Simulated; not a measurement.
`C[Si]1([SiH3])[BH][AlH]1` + `[OH][Mg][SH]` → `[SiH3][O][Mg][SH]` + `C[SiH]1[BH][AlH]1`  (cleavage of the Si–Si bond)

Program: an electronic-structure code. Geometries: PBE0-D4/def2-TZVP. ΔE: electronic, gas phase. CCSD(T)/CBS is the MP2 limit (def2-TZVPP, def2-QZVPP) plus CCSD(T) − MP2 in def2-TZVPP, frozen cores. DFT in def2-TZVPP. For Mg outer-core shells are correlated without core-valence functions, which leaves a few kJ/mol of doubt a bond. One conformer a species, not always the lowest. Close contacts that the SMILES don't draw, and that count in the energies: H···Al 1.90 Å in `C[Si]1([SiH3])[BH][AlH]1`.

| level | ΔE (kJ/mol) |
| --- | --- |
| B97M-V | -60.6 |
| PBE0 | -51.1 |
| HF/def2-TZVPP | -105.3 |
| CCSD(T)/def2-TZVPP | -70.5 |

(1) What does CCSD(T)/CBS give? (Best estimate.)

Largest T1 diagnostic among the species: 0.016.

Answers

(1) The calculation gave: -69.3 kJ/mol. The listed levels differ from it by 8.7, 18.2, -36.0, -1.2 kJ/mol.

From BLYP to BHLYP (50 % exact exchange), in def2-TZVPP and without D4, ΔE moves by −11.0 kJ/mol. Leaving LDA and LC-ωPBE aside and taking each functional with its dispersion term where it has one, the values, not all of them listed here, spread over 38.0 kJ/mol, from BHLYP-D4 to PBE-D4. LDA lies +4.0 kJ/mol from PBE without D4.

CCSD(T)/CBS has its own doubt, a few kJ/mol and more with outer-core shells, so smaller differences from it don't rank the levels.

Wall-clock times of runs on species here (5 to 13 atoms): LC-wPBE/def2-TZVPP single point (2 runs), 2.6 to 4.4 s each; PBE0-D4/def2-TZVPP single point (4 runs), 1 to 5.5 s each; MP2/def2-QZVPP single point (4 runs), 3.8 to 39 s each; PBE0-D4/def2-TZVP vibrational analysis (4 runs), 24 s to 3 min each. They ran on 2 to 4 threads of Arm Neoverse V1 (where recorded). Some hosts were shared with other jobs. The program was a development build.
